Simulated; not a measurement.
Calculated with an electronic-structure code (gas phase, PBE0-D4/def2-TZVP geometries, no zero-point term in ΔE). CBS: MP2 limit from def2 TZ/QZ plus the TZ coupled-cluster correction, frozen cores. This one scheme is used for every species. DFT in def2-TZVPP. HSE06 is defined as in plane-wave codes. Each species was taken in one conformer, which may not be the lowest.

Reaction (cleavage of the B–Si bond): `B[SiH]([SiH3])Cl` + `C=CS` → `BSC=C` + `[SiH3][SiH2]Cl`

```json
{"level": "revPBE-D4", "ΔE (kJ/mol)": "-120.1", "difference from CCSD(T)/CBS": "4.1"}
{"level": "HSE06-D4", "ΔE (kJ/mol)": "-121.6", "difference from CCSD(T)/CBS": "2.6"}
{"level": "ωB97M-V", "ΔE (kJ/mol)": "-125.0", "difference from CCSD(T)/CBS": "-0.8"}
{"level": "PBE-QIDH", "ΔE (kJ/mol)": "-126.5", "difference from CCSD(T)/CBS": "-2.3"}
{"level": "r2SCAN0", "ΔE (kJ/mol)": "-125.2", "difference from CCSD(T)/CBS": "-1.0"}
{"level": "HF/def2-SVP", "ΔE (kJ/mol)": "-122.3", "difference from CCSD(T)/CBS": "1.9"}
{"level": "CCSD/def2-SVP", "ΔE (kJ/mol)": "-128.4", "difference from CCSD(T)/CBS": "-4.2"}
{"level": "CCSD(T)/def2-SVP", "ΔE (kJ/mol)": "-131.6", "difference from CCSD(T)/CBS": "-7.4"}
{"level": "MP2/def2-TZVPP", "ΔE (kJ/mol)": "-132.2", "difference from CCSD(T)/CBS": "-8.0"}
{"level": "MP2/def2-QZVPP", "ΔE (kJ/mol)": "-132.1", "difference from CCSD(T)/CBS": "-7.9"}
{"level": "CCSD(T)/CBS", "ΔE (kJ/mol)": "-124.2", "difference from CCSD(T)/CBS": "0"}
```

Largest T1 diagnostic among the species: 0.014.

In def2-TZVPP, CCSD(T) changes the Hartree–Fock value by −3.9 kJ/mol (the triples alone add −2.7 kJ/mol) and MP2 changes it by −11.7 kJ/mol. At CCSD(T), def2-SVP lies −7.4 kJ/mol from the extrapolated value and def2-TZVPP −0.2 kJ/mol.

CCSD(T)/CBS has its own doubt, a few kJ/mol and more with outer-core shells, so smaller differences from it don't rank the levels.

Wall-clock times of runs on species here (7 to 10 atoms): revPBE-D4/def2-TZVPP single point (4 runs), 0.55 to 3.1 s each on 2 to 4 threads; HSE06-D4/def2-TZVPP single point, 3 s on 2 threads; MP2/def2-QZVPP single point (3 runs), 12 to 29 s each on 2 threads; CCSD(T)/def2-QZVPP single point, 5.6 min on 4 threads. They ran on various AMD EPYC, Arm Neoverse and Intel Xeon processors (where recorded). Some hosts were shared, so the times are rough. The program was a development build.
